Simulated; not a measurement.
All-electron atom: I in [Kr] 4d10 5s2 5p5.

Method: scalar-relativistic Kohn-Sham, BLYP, spin-polarised, spherical densities, finite nucleus; open shells are filled with parallel spins first (spin-orbit coupling, left out, can overturn this in heavy ions); Fermi nuclear charge, rms radius 4.75 fm; computed with a radial shooting solver on a logarithmic mesh with Libxc functionals.

Energy parts (eV):
part                       energy
total                 -193658.974
kinetic                203269.929
electron-nucleus      -468556.456
Hartree                 76571.115
exchange-correlation    -4943.562

Orbitals (lengths in bohr, moments of r in powers of bohr; r(90%) holds 90 % of the orbital's charge):
[
 {"orbital": "1s up", "occ.": "1", "eigenvalue (eV)": "-32987.11", "<r>": "0.02722", "r(90%)": "0.0490"},
 {"orbital": "1s down", "occ.": "1", "eigenvalue (eV)": "-32987.08", "<r>": "0.02722", "r(90%)": "0.0490"},
 {"orbital": "2s up", "occ.": "1", "eigenvalue (eV)": "-5096.570", "<r>": "0.1172", "r(90%)": "0.181"},
 {"orbital": "2s down", "occ.": "1", "eigenvalue (eV)": "-5096.556", "<r>": "0.1172", "r(90%)": "0.181"},
 {"orbital": "2p up", "occ.": "3", "eigenvalue (eV)": "-4574.925", "<r>": "0.1025", "r(90%)": "0.167"},
 {"orbital": "2p down", "occ.": "3", "eigenvalue (eV)": "-4574.899", "<r>": "0.1025", "r(90%)": "0.167"},
 {"orbital": "3s up", "occ.": "1", "eigenvalue (eV)": "-1028.239", "<r>": "0.3142", "r(90%)": "0.462"},
 {"orbital": "3s down", "occ.": "1", "eigenvalue (eV)": "-1028.212", "<r>": "0.3142", "r(90%)": "0.462"},
 {"orbital": "3p up", "occ.": "3", "eigenvalue (eV)": "-859.1999", "<r>": "0.3122", "r(90%)": "0.468"},
 {"orbital": "3p down", "occ.": "3", "eigenvalue (eV)": "-859.1689", "<r>": "0.3122", "r(90%)": "0.468"},
 {"orbital": "3d up", "occ.": "5", "eigenvalue (eV)": "-605.8643", "<r>": "0.2886", "r(90%)": "0.453"},
 {"orbital": "3d down", "occ.": "5", "eigenvalue (eV)": "-605.8345", "<r>": "0.2886", "r(90%)": "0.453"},
 {"orbital": "4s up", "occ.": "1", "eigenvalue (eV)": "-180.2814", "<r>": "0.7399", "r(90%)": "1.07"},
 {"orbital": "4s down", "occ.": "1", "eigenvalue (eV)": "-180.2168", "<r>": "0.7399", "r(90%)": "1.07"},
 {"orbital": "4p up", "occ.": "3", "eigenvalue (eV)": "-127.2915", "<r>": "0.7921", "r(90%)": "1.16"},
 {"orbital": "4p down", "occ.": "3", "eigenvalue (eV)": "-127.2259", "<r>": "0.7920", "r(90%)": "1.16"},
 {"orbital": "4d up", "occ.": "5", "eigenvalue (eV)": "-50.0842", "<r>": "0.9226", "r(90%)": "1.41"},
 {"orbital": "4d down", "occ.": "5", "eigenvalue (eV)": "-49.9852", "<r>": "0.9213", "r(90%)": "1.41"},
 {"orbital": "5s up", "occ.": "1", "eigenvalue (eV)": "-17.5324", "<r>": "1.961", "r(90%)": "2.87"},
 {"orbital": "5s down", "occ.": "1", "eigenvalue (eV)": "-16.9800", "<r>": "1.961", "r(90%)": "2.88"},
 {"orbital": "5p up", "occ.": "3", "eigenvalue (eV)": "-7.1617", "<r>": "2.472", "r(90%)": "3.74"},
 {"orbital": "5p down", "occ.": "2", "eigenvalue (eV)": "-6.6233", "<r>": "2.500", "r(90%)": "3.81"}
]

The highest occupied level is 5p down at -6.623 eV. The density falls to 0.001 e/bohr^3 at r = 4.54 bohr. Summed over all electrons, <r^2> = 62.00 bohr^2, which gives a Langevin (diamagnetic) susceptibility term of -49.1 x 10^-6 cm^3/mol. The electron density at the nucleus is 2.571e+05 e/bohr^3 (large components only).

Run on one thread of a shared host, so times are rough (Arm Neoverse V2): 0.21 s of CPU time, 0.21 s wall, 15 iterations on 2437 mesh points.
